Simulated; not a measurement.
All-electron atom: Bk2+ in [Rn] 5f9. Calculated with a radial shooting solver on a logarithmic mesh with Libxc functionals: scalar-relativistic Kohn-Sham, SCAN, spin-polarised, spherical densities, finite nucleus; open shells are filled with parallel spins first (spin-orbit coupling, left out, can overturn this in heavy ions); meta-GGA in the generalised Kohn-Sham scheme; Fermi nuclear charge, rms radius 5.82 fm (estimated from 0.836 A^(1/3) + 0.57 fm).

Unscreened Slater integrals over Kohn-Sham orbitals (hartree). They are taken over the spin-up orbitals.

F0(5f,5f): 0.75839
F2(5f,5f): 0.37116
F4(5f,5f): 0.24053
F6(5f,5f): 0.17595
F0(5f,6p): 0.60545
F2(5f,6p): 0.26743
G2(5f,6p): 0.18066
G4(5f,6p): 0.13184
F0(5f,6s): 0.70307
G3(5f,6s): 0.22210
F0(6p,6p): 0.53832
F2(6p,6p): 0.29501
F0(6p,6s): 0.59152
G1(6p,6s): 0.36412
F0(6s,6s): 0.67308

Derived for the open shells (J is the average intra-shell exchange parameter used in DFT+U). 5f: F4/F2 = 0.648, F6/F2 = 0.474, J = (286 F2 + 195 F4 + 250 F6)/6435 = 0.03062 hartree.

Run time: the calculation behind this took 0.42 s of wall time on one thread (processor not recorded).
